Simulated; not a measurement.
Reactions of CH5BClNO (`NB(Cl)CO`).

Calculated with an electronic-structure code (gas phase, PBE0-D4/def2-TZVP geometries, no zero-point term in ΔE). CCSD(T)/CBS adds triple-zeta CCSD(T) − MP2 to the extrapolated MP2 energy (def2 sets, frozen cores). Small cases extrapolate CCSD(T) itself. DFT in def2-TZVPP. No spin–orbit coupling; open shells (•) take unrestricted orbitals. Spin–orbit coupling would lower the free atoms: a little for B, C, Cl, O. For Ge outer-core shells are correlated without core-valence functions, so the limit isn't a true one: a few kJ/mol of doubt a bond, and 10 to 20 or more in all where bonds break to atoms. Scalar relativity is left out up to krypton. One conformer a species, not always the lowest.

```
                                        reaction  PBE0-D4 (kJ/mol)  ωB97X-V (kJ/mol)  MP2/CBS(def2) (kJ/mol)  B2PLYP (kJ/mol)  CCSD(T)/CBS(def2) (kJ/mol)
     `NB(Cl)CO` → B• + C• + Cl• + 5 H• + N• + O•              3855              3843                    3917             3797                        3824
         `NB(Cl)CO` + `C=C` → `C=CB(Cl)CO` + NH₃               109               112                     108              114                         109
              `NB(Cl)CO` + H₂O → `NB(O)CO` + HCl               -12               -16                      -7              -17                         -12
            `NB(Cl)CO` + H–F → `NB(F)Cl` + CH₃OH              -121              -127                    -117             -132                        -119
            `NB(Cl)CO` + NH₃ → `NB(N)Cl` + CH₃OH               -82               -82                     -84              -86                         -81
            `NB(Cl)CO` + H₂O → `NB(O)Cl` + CH₃OH              -109              -112                    -107             -116                        -107
     `NB(Cl)CO` + GeH₄ → `OC[B](Cl)[GeH3]` + NH₃               142               147                     142              150                         139
`NB(Cl)CO` + `O[SiH3]` → `NB(Cl)O[SiH3]` + CH₃OH              -104              -106                    -107             -110                        -107
      `NB(Cl)CO` + `OC=S` → `NB(Cl)OC=S` + CH₃OH               -90               -93                     -97              -98                         -95
```

Largest T1 diagnostic: 0.018, for `OC=S`.

Extrapolated directly: `NB(Cl)CO` → B• + C• + Cl• + 5 H• + N• + O•.

Wall times of runs on species here (2 to 12 atoms): PBE0-D4/def2-TZVPP single point (18 runs), 0.15 to 4.7 s each on 2 to 4 threads; wB97X-V/def2-TZVPP single point (18 runs), 0.4 to 12 s each on 2 to 4 threads; CCSD(T)/def2-TZVPP single point (18 runs), 0.25 s to 6.3 min each on 2 to 4 threads, plus one NVIDIA H100 GPU for one of the runs; PBE0-D4/def2-TZVP relaxation (18 runs), 0.65 to 85 s each on 2 to 4 threads, plus one NVIDIA H100 GPU for one of the runs; PBE0-D4/def2-TZVP vibrational analysis (15 runs), 0.8 s to 2.1 min each on 2 to 4 threads. They ran on various AMD EPYC, Arm Neoverse and Intel Xeon processors (where recorded). Some hosts and some GPUs were shared, so the times are rough. The program was a development build.
